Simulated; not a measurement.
Results of a calculation; reference values are marked as such.
Task: Excited configurations of At2+: one electron is placed in a higher orbital outside [Hg] 6p2. The ground configuration is [Hg] 6p3. Level of theory: scalar-relativistic Kohn-Sham, SCAN, spin-polarised, spherical densities, finite nucleus; open shells are filled with parallel spins first (spin-orbit coupling, left out, can overturn this in heavy ions); meta-GGA in the generalised Kohn-Sham scheme; Fermi nuclear charge, rms radius 5.5391 fm (a radial shooting solver on a logarithmic mesh with Libxc functionals). Excitation = E - E(ground); binding = E(ion) - E, where the ion is the core of charge +3; n* = 3/sqrt(2 binding) in atomic units, and the quantum defect is n - n*.

| outer orbital | excitation (eV) | binding (eV) | n* | quantum defect | eigenvalue (eV) | <r> (bohr) |
|---|---|---|---|---|---|---|
| 5f | 19.093 | 9.944 | 3.509 | 1.491 | -7.136 | 3.602 |
| 6d | 14.410 | 14.627 | 2.893 | 3.107 | -11.843 | 3.453 |
| 7p | 17.390 | 11.647 | 3.242 | 3.758 | -10.060 | 5.190 |
| 7d | 21.222 | 7.815 | 3.958 | 3.042 | -6.589 | 7.146 |
| 7f | 24.706 | 4.331 | 5.317 | 1.683 | -3.650 | 12.41 |

Estimate the row for 6f.

Result: excitation (eV) 22.633; binding (eV) 6.404; n* 4.373; quantum defect 1.627; eigenvalue (eV) -5.212; <r> (bohr) 7.627. The Delta-SCF ionisation energy is 29.037 eV (NIST Atomic Spectra Database: 26.58 eV, semi-empirical). Self-interaction in the functional shifts the binding energies and quantum defects, so they are the method's values and not measured ones. Open shells are spherical and high-spin; term and fine-structure splittings are not resolved. Spin-orbit splitting is averaged out at the scalar-relativistic level.

Cost: 8 timed runs behind this took 0.27 to 0.4 s of wall time each (median 0.38 s), on one thread (processor not recorded).
